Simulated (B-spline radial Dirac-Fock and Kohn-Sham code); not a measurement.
Scattering functions of Cr²²⁺

System: the Cr²²⁺ ion in the configuration 1s2.

Method: relativistic Hartree-Fock (Dirac-Fock) wave functions, averaged over the configuration. Computed with a B-spline atomic structure program. f₀ is the Fourier transform of the spherical electron density, S the Waller-Hartree incoherent function, and s = sin θ/λ. The electron scattering factor follows from the Mott-Bethe formula f_e = 0.023934 Å⁻¹·(Z − f₀)/s².

```
s (Å⁻¹)     f₀      S  f_e (Å)
      0  2.000  0.000        –
   0.09  1.999  0.001   65.008
   0.12  1.999  0.002   36.568
   0.14  1.998  0.003   26.867
   0.17  1.998  0.005   18.222
   0.21  1.997  0.007   11.942
   0.26  1.995  0.011    7.791
   0.33  1.992  0.017    4.837
    0.4  1.988  0.025    3.293
   0.49  1.981  0.037    2.195
   0.61  1.971  0.057    1.417
   0.74  1.958  0.083    0.963
   0.92  1.936  0.127    0.624
   1.13  1.904  0.187    0.414
   1.39  1.858  0.275    0.274
   1.71  1.790  0.397    0.182
    2.1  1.696  0.561    0.121
   2.58  1.568  0.771    0.081
   3.17  1.400  1.020    0.054
   3.91  1.190  1.292    0.036
    4.8  0.957  1.542    0.024
   5.91  0.714  1.745    0.016
   7.27  0.492  1.879    0.011
```

f₀ starts at the number of electrons, 2, and has fallen to half at s ≈ 4.63 Å⁻¹. The sum of ⟨r²⟩ over the electrons is 0.01058 bohr². For an ion f_e diverges as s goes to zero, because of the net charge.
